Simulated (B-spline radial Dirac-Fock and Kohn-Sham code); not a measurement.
Magnetic form factor of the 4d shell of Np⁴⁹⁺

System: neptunium as Np⁴⁹⁺, configuration [Kr] 4d8.

Calculated with a radial B-spline solver, using relativistic Hartree-Fock (Dirac-Fock) wave functions, averaged over the configuration. ⟨j_K⟩ is the integral of the 4d radial density with the spherical Bessel function j_K(4πsr), s = sin θ/λ.

```csv
s (Å⁻¹),⟨j0⟩,⟨j2⟩,⟨j4⟩
0,1.0000,0.0000,0.0000
0.05,0.9980,0.0008,0.0000
0.1,0.9919,0.0032,0.0000
0.15,0.9819,0.0072,0.0000
0.2,0.9680,0.0127,0.0001
0.25,0.9504,0.0197,0.0001
0.3,0.9292,0.0279,0.0003
0.35,0.9048,0.0374,0.0005
0.4,0.8772,0.0479,0.0009
0.45,0.8469,0.0593,0.0014
0.5,0.8141,0.0715,0.0021
0.6,0.7424,0.0974,0.0041
0.7,0.6646,0.1241,0.0072
0.8,0.5836,0.1502,0.0115
0.9,0.5021,0.1744,0.0172
1,0.4224,0.1956,0.0242
1.1,0.3466,0.2129,0.0325
1.2,0.2767,0.2255,0.0419
1.4,0.1588,0.2360,0.0630
1.6,0.0740,0.2273,0.0848
```

Radial moments of the shell: ⟨r²⟩ = 0.1102, ⟨r⁴⟩ = 0.01776, ⟨r⁶⟩ = 0.003766 in powers of bohr.
